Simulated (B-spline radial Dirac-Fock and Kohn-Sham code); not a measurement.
The computed values come from a radial atomic solver: multi-electron Dirac-Fock with separately optimised hole states, Breit and Lamb-shift corrections added in first order. Free atoms and ions in their tabulated ground configurations, energies from the vacuum level.

Q: Order these levels by binding energy, lowest first.
A. Dy⁶⁺ 2p3/2
B. Cm⁷⁺ 3p3/2
C. Eu⁴⁺ 2s
D. Ds 3p1/2
E. Ra⁶⁺ 3p1/2
F. Ga 1s

A: E (4566.8 eV), B (4954.4 eV), A (7889.7 eV), C (8120.1 eV), D (9393.4 eV), F (10375.9 eV).

Q: Order these levels by binding energy, lowest first.
A. Pa²⁺ 4d5/2
B. Np⁷⁺ 4d3/2
C. Ru⁺ 3p1/2
D. Sn⁴⁺ 3p3/2
E. Cl⁷⁺ 2s
F. Ru⁶⁺ 3d3/2

A: F (389.9 eV), E (417.7 eV), C (502.7 eV), A (730.4 eV), D (770.5 eV), B (925.3 eV).
